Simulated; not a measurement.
A search over several starts for the lowest SCF solution of C2H6F2Si⁺, that is SiF2Me2 with one electron fewer at the given spin, in a small basis.

```yaml
crystal:
  periodic: [false, false, false]
  atoms:
    - {symbol: Si, position_ang: [0.532688, 0.002976, 0.371149]}
    - {symbol: F, position_ang: [0.599789, 0.001799, 1.992393]}
    - {symbol: F, position_ang: [2.076697, 0.013156, -0.127716]}
    - {symbol: C, position_ang: [-0.283467, 1.564464, -0.190026]}
    - {symbol: H, position_ang: [-1.329958, 1.605813, 0.149044]}
    - {symbol: H, position_ang: [-0.276674, 1.638450, -1.288353]}
    - {symbol: H, position_ang: [0.242319, 2.442372, 0.215204]}
    - {symbol: C, position_ang: [-0.264706, -1.567524, -0.191850]}
    - {symbol: H, position_ang: [-0.310778, -1.613945, -1.290735]}
    - {symbol: H, position_ang: [-1.291333, -1.648295, 0.197195]}
    - {symbol: H, position_ang: [0.305412, -2.439266, 0.163707]}
basis:
  gaussian: {orbitals: def2-SVP}
total_charge: 1
magnetization: {spin_polarized: true, initial_magnetization: 1}
hamiltonian: {xc: pbe0, dispersion: d4}
output: {orbitals: {seedname: orbitals}}
```

```sh
$ dft run in.yaml --threads 4 --pin off --events-out ev --progress --plain --max-ram 3916MiB
```

It prints (some lines left out):

```
Functional definition: PBE0
1026 factors; integrals over basis functions are off by at most 1.2e-3 eV
mean field evaluation 1: about -15445.6539 eV, gradient 5.5e1 eV
mean field evaluation 2: about -15436.6138 eV, gradient 7.8e1 eV
mean field evaluation 4: about -15456.7117 eV, gradient 1.4e0 eV
mean field evaluation 8: about -15456.8454 eV, gradient 5.9e-2 eV
mean field evaluation 16: about -15456.8454 eV, gradient 1.4e-4 eV
mean field -15456.84542044 eV, -568.0285921751 hartree, gradient 1.7e-5 eV, S^2 0.756439; 0 other end points of the search recorded, 0 dependent functions left out
reference -15456.84544204 eV, -568.0285929689 hartree; 25, 24 occupied and 79, 80 virtual orbitals, 1026 factors
Total energy: -15456.99454554 eV, -568.0340724214 hartree
```

Hardware: 4 threads of Intel Xeon on a shared host. Wall time 5.5 s.
